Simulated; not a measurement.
A geometry optimisation of C4H9BNP with B3LYP-D3(BJ)/def2-SVP

The starting geometry of this gas-phase singlet was optimised with GFN2-xTB; its bonds are those of `C=C=CCNBP`.

```
atom    x (Å)    y (Å)    z (Å)
   C   1.0028  -0.9813   2.3696
   C   0.6348  -0.1229   1.4744
   C   0.2932   0.7421   0.5706
   C   1.0678   0.9763  -0.7038
   B  -0.2296   1.3718  -2.8489
   N   0.2901   0.5681  -1.8587
   P  -1.1715   0.5814  -4.3116
   H   1.6372  -0.7050   3.1963
   H   0.6785  -2.0096   2.3361
   H  -0.6130   1.3238   0.6773
   H   2.0090   0.4160  -0.6716
   H   1.2920   2.0410  -0.8062
   H   0.1297  -0.4313  -1.8638
   H  -0.0224   2.5259  -2.8334
   H  -1.8306  -0.4070  -3.5973
   H  -2.2598   1.4345  -4.2905
```

Task: Predict what becomes of its bonds when it is optimised with B3LYP-D3(BJ)/def2-SVP.

Result: It keeps its bonds, and is `C=C=CCNBP`.

The energy falls by 0.13 eV over 15 steps:

```tsv
step	E − E(last) (eV)
1	0.126
3	0.007
4	0.002
6	0.001
7	0.001
9	0.000
10	0.000
12	0.000
13	0.000
15	0.000
```

Final geometry (Å):

```
atom    x (Å)    y (Å)    z (Å)
   C   1.0963  -0.9451   2.4800
   C   0.6758  -0.1343   1.5420
   C   0.2720   0.6796   0.5964
   C   1.0159   0.9148  -0.7006
   B  -0.2349   1.3542  -2.8790
   N   0.2271   0.5231  -1.8616
   P  -1.1589   0.6874  -4.4389
   H   1.7430  -0.5921   3.2913
   H   0.8118  -2.0034   2.4900
   H  -0.6748   1.2220   0.7199
   H   1.9729   0.3669  -0.6757
   H   1.2508   1.9851  -0.8075
   H  -0.0148  -0.4646  -1.8588
   H   0.0434   2.5298  -2.8357
   H  -1.8639  -0.4002  -3.8349
   H  -2.2536   1.6002  -4.3885
```

The end wasn't checked by frequencies. Run with an electronic-structure code, 44 s on 4 threads of Arm Neoverse V1, with other jobs on the host.
